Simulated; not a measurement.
Ideal-gas functions of CH4ClFOSi, SMILES `O[SiH](F)CCl` at 800 K and 1 bar, from a frequency run at PBE0-D4/def2-TZVP.

Molar mass 114.58 g/mol, point group C1 (symmetry number 1), electronic degeneracy 1, moments of inertia 103.079, 259.307, 288.823 u Å². Harmonic wavenumbers (cm⁻¹, unscaled): 64, 134, 222, 291, 360, 396, 617, 711, 769, 788, 844, 896, 902, 982, 1124, 1200, 1429, 2279, 3090, 3154, 3888.

Use S(trans) = R[1.5 ln M + 2.5 ln T − 1.1517]; rotational temperatures θ = 24.2544 K / I; S(rot) = R[ln(√π/σ · √(T³/θAθBθC)) + 1.5]; for each mode x = 1.438777 ν̃/T, S = R[x/(eˣ − 1) − ln(1 − e⁻ˣ)] and H = RT x/(eˣ − 1); 1 cm⁻¹ = 0.0119627 kJ/mol; R = 8.31446 J/(mol·K).

Task: By hand: the entropy, in J/(mol·K).

Result: Translation 188.5. Rotation: θ = 0.2353, 0.0935, 0.084 K, giving 126.8. Vibration, mode by mode: 26.29, 20.17, 16.00, 13.79, 12.07, 11.31, 7.86, 6.81, 6.25, 6.08, 5.60, 5.19, 5.15, 4.59, 3.75, 3.36, 2.43, 0.71, 0.21, 0.19, 0.06, in all 157.9. Electronic 0.0. Sum 473.2 J/(mol·K).

Task: By hand: H − E and G − E in kJ/mol, counted from the electronic energy.

Result: Zero-point energy ½ × 24140 × 0.0119627 = 144.4; thermal vibration 61.6; translation, rotation and pV give 4 RT = 26.6. H − E = 232.6 kJ/mol, and G − E = 232.6 − 800 × 473.2/1000 = -146.0 kJ/mol.

Vibration gives 33 % of the entropy, 46.5 J/(mol·K) of it from the modes under 150 cm⁻¹: soft modes count most, and the harmonic formula is weakest for them. The sum counts one conformer and one mirror image; others add a mixing term.

Wall-clock times of runs on this molecule (9 atoms): PBE0-D4/def2-TZVP relaxation, 29 s; PBE0-D4/def2-TZVP vibrational analysis, 2 min. They ran on 4 threads of Arm Neoverse V1 (where recorded). Some hosts were shared with other jobs. The program was a development build.
